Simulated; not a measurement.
Values are calculated unless marked as measured or tabulated.
All-electron atom: Ag IV in [Ar] 3d10 4s1 4p6 4d9 (not the ground configuration).

Level of theory: scalar-relativistic Kohn-Sham, SCAN, spin-polarised, spherical densities, finite nucleus; open shells are filled with parallel spins first (spin-orbit coupling, left out, can overturn this in heavy ions); meta-GGA in the generalised Kohn-Sham scheme; Fermi nuclear charge, rms radius 4.5454 fm (a radial shooting solver on a logarithmic mesh with Libxc functionals).

Energy parts (eV):
| part | energy |
|---|---|
| total | -144526.122 |
| kinetic | 150146.811 |
| electron-nucleus | -347532.486 |
| Hartree | 56900.995 |
| exchange-correlation | -4041.442 |

Orbitals (lengths in bohr, moments of r in powers of bohr; r(90%) holds 90 % of the orbital's charge):
orbital,occ.,eigenvalue (eV),<r^4>,r(90%),<1/r>
1s up,1,-25424.14,4.459e-06,0.0558,49.43
1s down,1,-25423.73,4.459e-06,0.0558,49.43
2s up,1,-3795.811,0.0007910,0.208,11.25
2s down,1,-3795.282,0.0007908,0.208,11.25
2p up,3,-3405.785,0.0005687,0.192,10.85
2p down,3,-3405.241,0.0005685,0.192,10.85
3s up,1,-737.5633,0.03661,0.541,3.959
3s down,1,-737.1919,0.03652,0.541,3.957
3p up,3,-608.2827,0.03934,0.552,3.765
3p down,3,-607.7980,0.03920,0.552,3.764
3d up,5,-405.3746,0.03799,0.546,3.531
3d down,5,-404.6974,0.03776,0.546,3.531
4s up,1,-140.1352,1.265,1.31,1.521
4p up,3,-101.9541,1.851,1.44,1.379
4p down,3,-98.7997,1.913,1.45,1.371
4d up,5,-46.3380,5.347,1.88,1.089
4d down,4,-44.1422,5.868,1.92,1.069

The highest occupied level is 4d down at -44.142 eV. Summed over all electrons, <r^2> = 26.34 bohr^2, which gives a Langevin (diamagnetic) susceptibility term of -20.9 x 10^-6 cm^3/mol. The electron density at the nucleus is 1.49e+05 e/bohr^3 (large components only). Spin moment in Bohr magnetons: 2. The spin density at the nucleus is 264.7 e/bohr^3 (1s 1.2, 2s 0.1, 3s 1.9, 4s 261.5).

Empty levels of this run are not shown, since the potential may be unsettled where no density lies.

The calculation behind this took 0.24 s (wall time) on one thread (processor not recorded).
